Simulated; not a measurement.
Neutral astatine inside a hard spherical wall (all orbitals vanish at R), configuration held at [Hg] 6p5 and not refilled when levels cross. Method: scalar-relativistic Kohn-Sham, PBE, spin-polarised, spherical densities, finite nucleus; open shells are filled with parallel spins first (spin-orbit coupling, left out, can overturn this in heavy ions); Fermi nuclear charge, rms radius 5.5391 fm; computed with a radial shooting solver on a logarithmic mesh with Libxc functionals. Eigenvalues in eV for spin up, with the zero of energy where the potential of the charges vanishes at infinity; a dash marks a level that is unbound or too diffuse for the functional's potential to be trusted. A positive occupied level is held by the wall or, in an anion where self-interaction has pushed it up, behind a barrier. The pressure on the wall is -dE/dV.

R (bohr) = free: E (hartree) -22859.9425; kinetic (hartree) 26097.275; e(5p) -116.85; e(5d) -39.666; e(6s) -19.586; e(6p) -6.938; e(7s, empty) -; e(6d, empty) -; pressure (GPa) 0
R (bohr) = 15: E (hartree) -22859.9425; kinetic (hartree) 26097.275; e(5p) -116.85; e(5d) -39.666; e(6s) -19.586; e(6p) -6.938; e(7s, empty) -0.734; e(6d, empty) 1.004; pressure (GPa) < 0.0001
R (bohr) = 12: E (hartree) -22859.9425; kinetic (hartree) 26097.275; e(5p) -116.85; e(5d) -39.665; e(6s) -19.585; e(6p) -6.937; e(7s, empty) -0.620; e(6d, empty) 1.300; pressure (GPa) 0.000188
R (bohr) = 8: E (hartree) -22859.9403; kinetic (hartree) 26097.296; e(5p) -116.72; e(5d) -39.543; e(6s) -19.479; e(6p) -6.838; e(7s, empty) 0.618; e(6d, empty) 2.584; pressure (GPa) 0.110
R (bohr) = 6: E (hartree) -22859.9084; kinetic (hartree) 26097.521; e(5p) -115.80; e(5d) -38.640; e(6s) -18.730; e(6p) -6.082; e(7s, empty) 4.486; e(6d, empty) 5.198; pressure (GPa) 3.06
R (bohr) = 5: E (hartree) -22859.8039; kinetic (hartree) 26098.127; e(5p) -114.01; e(5d) -36.906; e(6s) -17.334; e(6p) -4.493; e(7s, empty) 10.655; e(6d, empty) 8.838; pressure (GPa) 18.5
R (bohr) = 3.5: E (hartree) -22858.6147; kinetic (hartree) 26103.664; e(5p) -104.65; e(5d) -28.080; e(6s) -9.360; e(6p) 6.050; e(7s, empty) 45.006; e(6d, empty) 27.852; pressure (GPa) 412
R (bohr) = 2: E (hartree) -22836.2745; kinetic (hartree) 26188.391; e(5p) -50.732; e(5d) 25.268; e(6s) 73.965; e(6p) 113.94; e(7s, empty) 303.34; e(6d, empty) 174.93; pressure (GPa) 32800
R (bohr) = 1.5: E (hartree) -22772.9208; kinetic (hartree) 26394.468; e(5p) 27.865; e(5d) 116.93; e(6s) 264.12; e(6p) 335.74; e(7s, empty) 736.64; e(6d, empty) 428.22; pressure (GPa) 260000

Timing: 9 timed runs behind this took 0.38 to 0.43 s of wall time each (median 0.39 s), on one thread (processor not recorded).
